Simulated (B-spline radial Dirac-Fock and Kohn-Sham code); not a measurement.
**X-ray scattering factor of Tb⁺**

System: terbium as Tb⁺, configuration [Xe] 4f8 6s1 6p1 (an excited configuration).

The run's input, task.json:

```json
{"items": [{
  "Z": 65,
  "q": 1,
  "cfg": [[1, 0, 2], [2, 0, 2], [2, 1, 6], [3, 0, 2], [3, 1, 6], [3, 2, 10], [4, 0, 2], [4, 1, 6], [4, 2, 10], [4, 3, 8], [5, 0, 2], [5, 1, 6], [6, 0, 1], [6, 1, 1]],
  "A": 159,
  "rrms": 5.06,
  "do": ["scatter"],
  "s": [0.0, 0.05, 0.1, 0.15, 0.2, 0.25, 0.3, 0.35, 0.4, 0.45, 0.5, 0.6, 0.7, 0.8, 0.9, 1.0, 1.1, 1.2, 1.4, 1.6, 1.8, 2.0, 2.5, 3.0, 3.5, 4.0, 5.0, 6.0],
  "pz": [0, 0.1, 0.2, 0.3, 0.4, 0.5, 0.6, 0.8, 1.0, 1.2, 1.4, 1.6, 1.8, 2.0, 2.5, 3.0, 4.0, 5.0, 7.0, 10.0, 15.0, 20.0, 30.0, 40.0, 60.0, 100.0],
  "hv_scatter": [1000, 2000, 10000, 50000, 100000, 200000, 500000, 1000000]
}]}
```

Command: `python xray_run.py task.json out`

Model: Dirac-Fock densities. Program: a radial B-spline solver. f₀ is the Fourier transform of the spherical electron density, S the Waller-Hartree incoherent function, and s = sin θ/λ.

```
s (Å⁻¹)      f₀       S
      0  64.000   0.000
   0.05  62.776   1.549
    0.1  60.009   4.198
   0.15  56.864   6.741
    0.2  53.628   9.241
   0.25  50.327  11.629
    0.3  47.071  13.882
   0.35  43.987  16.010
    0.4  41.153  17.999
   0.45  38.583  19.827
    0.5  36.257  21.490
    0.6  32.206  24.426
    0.7  28.775  27.029
    0.8  25.851  29.420
    0.9  23.390  31.643
      1  21.357  33.721
    1.1  19.700  35.667
    1.2  18.352  37.481
    1.4  16.298  40.683
    1.6  14.698  43.303
    1.8  13.263  45.419
      2  11.892  47.159
    2.5   8.867  50.497
      3   6.793  52.975
    3.5   5.601  54.899
      4   4.912  56.424
      5   3.980  58.652
      6   3.147  60.127
```

f₀ starts at the number of electrons, 64, and has fallen to half at s ≈ 0.61 Å⁻¹. The sum of ⟨r²⟩ over the electrons is 72.35 bohr².

Values without a named source are computed, but for edge energies of neutral atoms, which are taken from tables.
